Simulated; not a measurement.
`FCO[SiH2]BCl` + `CC(N)F` → `C[SiH2]BCl` + `NC(F)OCF`  (formal exchange of groups at the Si–O bond)

Program: an electronic-structure code. Geometries: PBE0-D4/def2-TZVP. ΔE: electronic, gas phase. CCSD(T)/CBS adds triple-zeta CCSD(T) − MP2 to the extrapolated MP2 energy (def2 sets, frozen cores). DFT in def2-TZVPP. B3LYP here is the variant with VWN-RPA as its local correlation; programs differ in this. One conformer a species, not always the lowest.

| level | ΔE (kJ/mol) | difference from CCSD(T)/CBS |
| --- | --- | --- |
| PBE-D4 | 78.4 | -14.6 |
| r2SCAN-D4 | 83.8 | -9.2 |
| B3LYP-D4 | 91.0 | -2.0 |
| ωB97X-V | 86.5 | -6.5 |
| ωB97M-V | 87.0 | -6.0 |
| B2PLYP | 92.5 | -0.5 |
| PBE0 | 81.3 | -11.7 |
| B3LYP | 91.1 | -1.9 |
| HF/def2-TZVPP | 98.9 | 5.9 |
| SCS-MP2/def2-TZVPP | 95.6 | 2.6 |
| CCSD/def2-TZVPP | 91.1 | -1.9 |
| HF/def2-QZVPP | 100.5 | 7.5 |
| MP2/def2-QZVPP | 96.2 | 3.2 |
| HF/CBS(def2) | 100.7 | 7.7 |
| MP2/CBS(def2) | 97.5 | 4.5 |
| CCSD/CBS(def2) | 95.5 | 2.5 |
| CCSD(T)/CBS | 93.0 | 0 |

Largest T1 diagnostic among the species: 0.013.

In def2-TZVPP, CCSD(T) changes the Hartree–Fock value by −10.3 kJ/mol (the triples alone add −2.5 kJ/mol) and MP2 changes it by −5.7 kJ/mol.

CCSD(T)/CBS has its own doubt, a few kJ/mol and more with outer-core shells, so smaller differences from it don't rank the levels.

Wall-clock times of runs on species here (10 to 11 atoms): PBE-D4/def2-TZVPP single point (4 runs), 1.9 to 2.9 s each; CCSD(T)/def2-TZVPP single point (4 runs), 48 s to 3.1 min each. They ran on 2 to 4 threads of various Arm Neoverse and Intel Xeon processors. The hosts were shared, so the times are rough. The program was a development build.
